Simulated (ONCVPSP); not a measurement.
## Transferability test, ONCV potential for mendelevium

```
Element                 : mendelevium (Md)
Generator               : ONCVPSP 4.0.1
Type                    : optimised norm-conserving Vanderbilt (ONCV)
Functional              : PBE
Relativity              : scalar-relativistic
Frozen core             : [Xe] 4f14 5d10
Valence charge          : 23
Reference configuration : 5f13 6s2 6p6 7s1 7p1
Partial waves           : 6s+7s: rc 2.10 bohr, ncon 4, nbas 9, qcut 7.4 1/bohr, 3 projectors, debl 1.8 Ha; 6p+7p: rc 2.70 bohr, ncon 4, nbas 7, qcut 6.1 1/bohr, 2 projectors; d scattering state at 0.36 Ha: rc 1.50 bohr, ncon 4, nbas 7, qcut 7.2 1/bohr, local; 5f: rc 1.50 bohr, ncon 5, nbas 9, qcut 10.7 1/bohr, 2 projectors, debl 1.3 Ha
Local potential         : the d channel
Core correction         : Teter function, fcfact 5.75, rcfact 1.7
```

Energies are relative to the spin-unpolarised reference configuration 5f13 6s2 6p6 7s1 7p1; without spin polarisation the order of configurations can differ from experiment.

Problem. Give the all-electron excitation energy and the error of the potential for: 5f13 6s2 6p6 7s2 7p0; 5f13 6s2 6p6 7s1 7p0; 5f13 6s2 6p6 7s0 7p0; 5f13 6s2 6p6 6d1 7s0 7p0.

Solution.

```csv
valence configuration,charge,ΔE all-electron (eV),error AE − PS (meV)
5f13 6s2 6p6 7s2 7p0,0,-3.464,+2.1
5f13 6s2 6p6 7s1 7p0,+1,3.346,-2.3
5f13 6s2 6p6 7s0 7p0,+2,16.130,-13
5f13 6s2 6p6 6d1 7s0 7p0,+1,6.964,+0.7
```

The ONCVPSP run behind this took 6.7 s (wall time) on one thread (processor not recorded).
